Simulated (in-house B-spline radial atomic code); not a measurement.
Orbital energies and mean radii along the 18-electron series, configuration [Ne] 3s2 3p6. The effective charge is n√(-2ε), a non-relativistic measure. Computed with a radial B-spline atomic code at the basis-set limit: Dirac-Hartree-Fock, average of the configuration, finite nuclei.

```tsv
ion	Z	energy of 2p1/2 (Eh)	mean radius of 2p1/2 (bohr)	energy of 3s1/2 (Eh)	mean radius of 3s1/2 (bohr)	energy of 1s1/2 (Eh)	mean radius of 1s1/2 (bohr)	effective charge of 2p1/2
Ho49+	67	-448.3	0.072136	-179.32	0.21296	-2176.42	0.020735	59.887
Er50+	68	-465.27	0.070728	-186.31	0.20895	-2249.78	0.020366	61.009
Tm51+	69	?	?	?	?	?	?	?
Yb52+	70	-500.37	0.068027	-200.76	0.20127	-2400.98	0.019658	63.269
Lu53+	71	-518.52	0.06673	-208.23	0.19761	-2478.85	0.019318	64.406
Hf54+	72	-537.08	0.065467	-215.86	0.19405	-2558.3	0.018985	65.549
Ta55+	73	-556.06	0.064236	-223.65	0.19059	-2639.32	0.018661	66.697
W56+	74	-575.46	0.063036	-231.61	0.18722	-2721.93	0.018344	67.85
Re57+	75	-595.28	0.061865	-239.75	0.18395	-2806.16	0.018035	69.009
Os58+	76	?	?	?	?	?	?	?
Ir59+	77	-636.26	0.059606	-256.53	0.17766	-2979.6	0.017437	71.345
Pt60+	78	-657.43	0.058515	-265.18	0.17463	-3068.86	0.017148	72.522
Au61+	79	-679.06	0.057448	-274.02	0.17169	-3159.86	0.016865	73.706
Hg62+	80	-701.17	0.056406	-283.04	0.16881	-3252.61	0.016589	74.896
Tl63+	81	-723.76	0.055385	-292.24	0.16601	-3347.16	0.016318	76.093
Pb64+	82	?	?	?	?	?	?	?
Bi65+	83	-770.44	0.053408	-311.22	0.1606	-3541.77	0.015792	78.508
Po66+	84	-794.55	0.05245	-321.01	0.15799	-3641.89	0.015537	79.727
At67+	85	-819.19	0.05151	-330.99	0.15543	-3743.99	0.015286	80.954
Rn68+	86	-844.36	0.050589	-341.18	0.15294	-3847.9	0.015041	82.188
```

(1) Fill in the row of Tm51+.

(2) Fill in the row of Os58+.

(3) Fill in the row of Pb64+.

(4) How does the screening of 2p1/2 change?

Answers

(1) energy of 2p1/2 (Eh): -482.62; mean radius of 2p1/2 (bohr): 0.069359; energy of 3s1/2 (Eh): -193.46; mean radius of 3s1/2 (bohr): 0.20505; energy of 1s1/2 (Eh): -2324.64; mean radius of 1s1/2 (bohr): 0.020008; effective charge of 2p1/2: 62.137.

(2) energy of 2p1/2 (Eh): -615.55; mean radius of 2p1/2 (bohr): 0.060722; energy of 3s1/2 (Eh): -248.05; mean radius of 3s1/2 (bohr): 0.18076; energy of 1s1/2 (Eh): -2892.03; mean radius of 1s1/2 (bohr): 0.017733; effective charge of 2p1/2: 70.174.

(3) energy of 2p1/2 (Eh): -746.85; mean radius of 2p1/2 (bohr): 0.054386; energy of 3s1/2 (Eh): -301.64; mean radius of 3s1/2 (bohr): 0.16327; energy of 1s1/2 (Eh): -3443.53; mean radius of 1s1/2 (bohr): 0.016052; effective charge of 2p1/2: 77.297.

(4) Z less the effective charge goes from 7.11 at Z = 67 to 3.81 at Z = 86; as the effective charge is taken from the energy by the non-relativistic formula, relativistic binding enters this too.

Run times: 20 timed runs behind this needed 0.3 to 0.78 s of wall time each (median 0.43 s), on one thread (processor not recorded).
